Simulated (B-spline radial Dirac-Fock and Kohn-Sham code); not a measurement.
# Binding energies of Np at several levels of theory

System: the free neptunium atom, [Rn] 5f4 6d3 (an excited configuration).

The density-functional columns are spherical, spin-unpolarised Dirac-Kohn-Sham results without Breit or QED terms: −ε is minus the orbital energy of the initial state and ΔSCF the difference of two total energies. The reference in the last column comes from ΔSCF Dirac-Fock with Breit, self-energy and vacuum polarisation, finite nucleus, configuration average. All numbers are from a radial finite-basis atomic code, in eV; a selection of levels is shown. The Kohn-Sham columns are given as differences from the reference. For the 1s level of heavy atoms much of the gap between ΔSCF and the reference is the Breit and QED part, -764.5 eV here; for other levels the error of the functional can be larger.

| level | LDA −ε − DF | LDA ΔSCF − DF | Dirac-Fock |
| --- | --- | --- | --- |
| K | -20.2 | +761.3 | 118667.4 |
| L1 | -182.7 | -34.3 | 22436.1 |
| L2 | -107.5 | +88.5 | 21603.9 |
| L3 | -150.9 | -0.6 | 17612.9 |
| M1 | -114.4 | -71.1 | 5751.5 |
| M2 | -89.3 | -41.9 | 5375.6 |
| M3 | -91.1 | -51.1 | 4445.4 |
| M4 | -66.2 | -17.2 | 3855.5 |
| M5 | -69.2 | -22.7 | 3670.4 |
| N1 | -67.2 | -49.1 | 1511.7 |
| N2 | -56.4 | -38.2 | 1341.2 |
| N3 | -55.0 | -38.8 | 1095.2 |
| N4 | -40.1 | -23.7 | 823.5 |
| N5 | -39.9 | -24.0 | 778.4 |
| N6 | -18.5 | -1.9 | 419.0 |
| N7 | -18.9 | -2.5 | 407.6 |
| O1 | -24.1 | -15.9 | 346.7 |
| O2 | -18.3 | -10.3 | 278.0 |
| O3 | -19.1 | -12.0 | 219.8 |
| O4 | -8.0 | -1.6 | 116.1 |
| O5 | -8.1 | -1.8 | 107.3 |
| O6,7 | -1.6 | +2.9 | 4.50 |
| P1 | -6.4 | -2.0 | 54.74 |
| P2 | -3.2 | +0.9 | 33.25 |
| P3 | -3.1 | +0.7 | 23.55 |
| P4,5 | -1.2 | +1.5 | 2.91 |

Values without a named source are computed, but for edge energies of neutral atoms, which are taken from tables.
